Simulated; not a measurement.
Reactions of `C[SiH2]C(N)F`.

Gas-phase electronic energies from the program, PBE0-D4/def2-TZVP geometries. CCSD(T)/CBS adds triple-zeta CCSD(T) − MP2 to the extrapolated MP2 energy (def2 sets, frozen cores). This one scheme is used for every species. DFT in def2-TZVPP. Triplets are unrestricted, without spin–orbit coupling. Elements past krypton have def2 core potentials. For Ge, Te outer-core shells are correlated without core-valence functions, which leaves a few kJ/mol of doubt a bond. Scalar relativity is left out up to krypton. One conformer a species, not always the lowest.

```
                                                                      reaction  HF/CBS(def2) (kcal/mol)  r2SCAN-D4 (kcal/mol)  B2PLYP (kcal/mol)  CCSD(T)/CBS(def2) (kcal/mol)
                 `C[SiH2]C(N)F` + `[CH3][GeH3]` → `C[SiH2][GeH2][CH3]` + `NCF`                     -8.5                  -9.0               -8.8                          -9.1
                                     `C[SiH2]C(N)F` + H₂ → `NC(F)[SiH3]` + CH₄                    -11.3                  -5.3               -7.4                          -5.6
                     `C[SiH2]C(N)F` + `C[SiH2]N` → `CC[SiH2]N` + `NC(F)[SiH3]`                     12.0                  14.1               13.1                          13.2
                                         `C[SiH2]C(N)F` → `[CH]F` + `C[SiH2]N`                     57.7                  78.2               71.4                          71.5
                                                 `C[SiH2]C(N)F` → `C[SiH2]NCF`                    -19.7                 -15.6              -16.8                         -16.5
                                   `C[SiH2]C(N)F` + H₂O → `NC(F)[SiH2]O` + CH₄                    -26.6                 -22.7              -23.8                         -21.5
                               `C[SiH2]C(N)F` + `BNC` → `BN(C)[SiH2]C` + `NCF`                    -17.5                 -14.0              -15.0                         -15.6
`C[SiH2]C(N)F` + `C[O][GeH]([OH])[OH]` → `C[O][GeH]([OH])[O]C` + `NC(F)[SiH3]`                     20.8                  24.1               23.1                          24.1
                              `C[SiH2]C(N)F` + H₂Te → `NC(F)[TeH]` + `C[SiH3]`                      9.5                   7.8                7.9                           7.9
                            `C[SiH2]C(N)F` → `[CH2]` (triplet) + `NC(F)[SiH3]`                     78.2                 109.8              112.0                         114.7
```

Largest T1 diagnostic: 0.018, for `[CH]F`.

Wall-clock times of runs on species here (2 to 15 atoms): PBE0-D4/def2-TZVPP single point (21 runs), 0.05 to 4.2 s each on 2 to 4 threads, plus one NVIDIA H100 GPU for 2 of the runs; r2SCAN-D4/def2-TZVPP single point (21 runs), 0.2 to 6.5 s each on 2 to 4 threads, plus one NVIDIA H100 GPU for 2 of the runs; CCSD(T)/def2-TZVPP single point (21 runs), 0.1 s to 13 min each on 2 to 4 threads, plus one NVIDIA H100 GPU for 2 of the runs; PBE0-D4/def2-TZVP relaxation (21 runs), 0.15 to 48 s each on 2 to 4 threads, plus one NVIDIA H100 GPU for 2 of the runs; PBE0-D4/def2-TZVP vibrational analysis (16 runs), 0.15 s to 3.4 min each on 2 to 4 threads. They ran on various AMD EPYC and Arm Neoverse processors (where recorded). Some hosts and some GPUs were shared, so the times are rough. The program was a development build.
